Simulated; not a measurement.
All-electron atom: Ac2+ in [Rn] 7s1 (the NIST ground configuration). Calculated with a radial shooting solver on a logarithmic mesh with Libxc functionals: scalar-relativistic Kohn-Sham, HCTH/407, spin-polarised, spherical densities, finite nucleus; open shells are filled with parallel spins first (spin-orbit coupling, left out, can overturn this in heavy ions); Fermi nuclear charge, rms radius 5.6697 fm.

Local quantities along the radius. ELF = 1/(1 + alpha^2) is the electron localisation function; alpha = (tau - tau_W)/tau_unif compares the Pauli kinetic energy density with that of the uniform gas (summed over spins). tau is taken from the large components.

r (bohr)	ELF	alpha
0.0005655	1.000	0.01822
0.0007726	1.000	0.01974
0.001064	1.000	0.02208
0.001453	0.999	0.02558
0.001986	0.999	0.03110
0.002735	0.998	0.04053
0.003736	0.997	0.05693
0.005104	0.992	0.08868
0.007029	0.975	0.1596
0.009602	0.904	0.3257
0.01312	0.659	0.7193
0.01807	0.365	1.319
0.02468	0.395	1.237
0.03372	0.655	0.7263
0.04643	0.733	0.6033
0.06343	0.485	1.031
0.08666	0.380	1.278
0.1193	0.676	0.6926
0.163	0.576	0.8588
0.2227	0.313	1.482
0.3067	0.686	0.6768
0.419	0.592	0.8303
0.5725	0.324	1.444
0.7884	0.652	0.7312
1.077	0.456	1.091
1.471	0.445	1.117
2.026	0.684	0.6794
2.768	0.353	1.353
3.782	0.475	1.052
5.208	0.917	0.3012
7.115	0.990	0.09928
9.72	0.997	0.05114

On this mesh the ELF has minima near r = 0.021, 0.074, 0.22, 0.57, 1.3, 3.2 bohr, which separate the shells, and maxima near 0.046 (0.73), 0.14 (0.70), 0.36 (0.71), 0.79 (0.65), 2.0 (0.68).

Cost: the run behind this took 0.53 s (wall time) on one thread (processor not recorded).
